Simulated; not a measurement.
Q: Coulomb parameter of the 3d shell of neutral nickel in the model configuration [Ar] 3d6.5 4s2 4p1.5, as a second difference U = [E(n + 0.25) + E(n - 0.25) - 2 E(n)] / (0.25)^2 with all orbitals relaxed. "Bare": the charge of the atom changes with n. "Screened": the 4p shell takes up the change at fixed total charge, which measures U(3d,3d) + U(4p,4p) - 2 U(3d,4p). Method: scalar-relativistic Kohn-Sham, r2SCAN, spin-unpolarised, spherical densities, finite nucleus; meta-GGA in the generalised Kohn-Sham scheme; Fermi nuclear charge, rms radius 3.7757 fm; computed with a radial shooting solver on a logarithmic mesh with Libxc functionals. Estimate both.

A: U(bare) = 15.052 eV, U(screened by 4p) = 6.703 eV, against the Slater integral F0(3d,3d) = 28.121 eV with frozen orbitals. The step up makes a negative ion, whose loosely bound charge lowers the bare value.

Run times: 5 timed runs behind this took 0.09 to 0.1 s of wall time each (median 0.1 s), on one thread (processor not recorded).
